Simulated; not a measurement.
Ideal-gas functions of `N[SiH2]BF` at 800 K and 1 bar, from a frequency run at PBE0-D4/def2-TZVP.

Molar mass 76.94 g/mol, point group C1 (symmetry number 1), electronic degeneracy 1, moments of inertia 28.705, 191.309, 213.045 u Å². Harmonic wavenumbers (cm⁻¹, unscaled): 56, 125, 199, 296, 384, 418, 620, 697, 768, 830, 856, 919, 964, 1110, 1320, 1586, 2138, 2204, 2550, 3602, 3693.

Use S(trans) = R[1.5 ln M + 2.5 ln T − 1.1517]; rotational temperatures θ = 24.2544 K / I; S(rot) = R[ln(√π/σ · √(T³/θAθBθC)) + 1.5]; for each mode x = 1.438777 ν̃/T, S = R[x/(eˣ − 1) − ln(1 − e⁻ˣ)] and H = RT x/(eˣ − 1); 1 cm⁻¹ = 0.0119627 kJ/mol; R = 8.31446 J/(mol·K).

Question: By hand: the entropy, in J/(mol·K).

Answer: Translation 183.5. Rotation: θ = 0.845, 0.1268, 0.1138 K, giving 118.9. Vibration, mode by mode: 27.40, 20.74, 16.90, 13.65, 11.56, 10.88, 7.83, 6.96, 6.26, 5.71, 5.50, 5.02, 4.71, 3.82, 2.84, 1.95, 0.88, 0.80, 0.48, 0.10, 0.08, in all 154.1. Electronic 0.0. Sum 456.5 J/(mol·K).

Question: By hand: H − E and G − E in kJ/mol, counted from the electronic energy.

Answer: Zero-point energy ½ × 25335 × 0.0119627 = 151.5; thermal vibration 59.1; translation, rotation and pV give 4 RT = 26.6. H − E = 237.2 kJ/mol, and G − E = 237.2 − 800 × 456.5/1000 = -128.0 kJ/mol.

Vibration gives 34 % of the entropy, 48.1 J/(mol·K) of it from the modes under 150 cm⁻¹: soft modes count most, and the harmonic formula is weakest for them. The sum counts one conformer and one mirror image; others add a mixing term.

Wall-clock times of runs on this molecule (9 atoms): PBE0-D4/def2-TZVP relaxation, 44 s; PBE0-D4/def2-TZVP vibrational analysis, 1.7 min. They ran on 2 threads of Arm Neoverse V1. The hosts were shared with other jobs. The program was a development build.
